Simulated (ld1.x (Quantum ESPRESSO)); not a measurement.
## Logarithmic derivatives: cobalt, TM

ld1.x (Quantum ESPRESSO) 7.5 input, shortened:

```
&input
   title='Co', zed=27., rel=1, dft='PZ', iswitch=3,
   config='[Ar] 3d7 4s0.5 4p0'
 /
 &inputp
   pseudotype=2, tm=.true., lloc=-1, rcloc=1.35,
   nlcc=.false.
 /
3
4S  1  0   0.50   0.00  2.15  2.15  0.0
4P  2  1   0.00   0.00  1.80  1.80  0.0
3D  3  2   7.00   0.00  0.90  0.90  0.0
 &test
   configts(1)='3d7 4s0.5 4p0'
 /
```

The phase is arctan(r·u′/u) with u = r·R(r), unwrapped; energies in Ry, scanned from -4 to 5 Ry. A pole is an energy at which the radial function vanishes at the test radius. The pseudo phase is shifted by a multiple of π to meet the all-electron one at the reference energy, and phase errors are pseudo minus all-electron; the curves can meet again beyond the range given. Levels narrower than the energy grid can be missing from the lists of poles.

For each channel, where are the poles, and over which energies does the pseudopotential scatter like the atom?

| channel | radius (bohr) | reference energy (Ry) | poles, all-electron | poles, pseudo | unbroken range about the reference energy with phases within 0.05 rad | phase error 1 Ry above the reference energy (rad) |
| --- | --- | --- | --- | --- | --- | --- |
| s | 2.36 | -1.26 | 1.10 | -3.36, 1.08 | -3.2 to 3.7 | +0.001 |
| p | 2.36 | -0.82 | 2.23 | 0.72, 3.95 | below -0.2 | -0.095 |
| d | 2.36 | -1.63 | -1.48, 4.14 | -1.48, 4.32 | below 0.8 | +0.002 |

Note: ghost state, extra bound levels that the all-electron valence spectrum of the same l lacks: s at -45.9 eV. A true bound ghost makes a file unfit for plane-wave use.

Phases in the d channel:

| E (Ry) | all-electron | pseudo |
| --- | --- | --- |
| -4.00 | 1.334 | 1.334 |
| -3.52 | 1.312 | 1.312 |
| -3.04 | 1.281 | 1.281 |
| -2.56 | 1.227 | 1.228 |
| -2.08 | 1.077 | 1.077 |
| -1.60 | -1.300 | -1.299 |
| -1.12 | -1.785 | -1.784 |
| -0.64 | -1.909 | -1.907 |
| -0.16 | -2.040 | -2.035 |
| 0.32 | -2.265 | -2.252 |
| 0.80 | -2.775 | -2.730 |
| 1.28 | -3.656 | -3.591 |
| 1.76 | -4.196 | -4.159 |
| 2.24 | -4.426 | -4.404 |
| 2.72 | -4.545 | -4.529 |
| 3.20 | -4.619 | -4.605 |
| 3.68 | -4.672 | -4.658 |
| 4.16 | -4.714 | -4.700 |
| 4.64 | -4.750 | -4.735 |

Time and hardware: the calculation behind this took 2.5 s on one thread (processor not recorded).
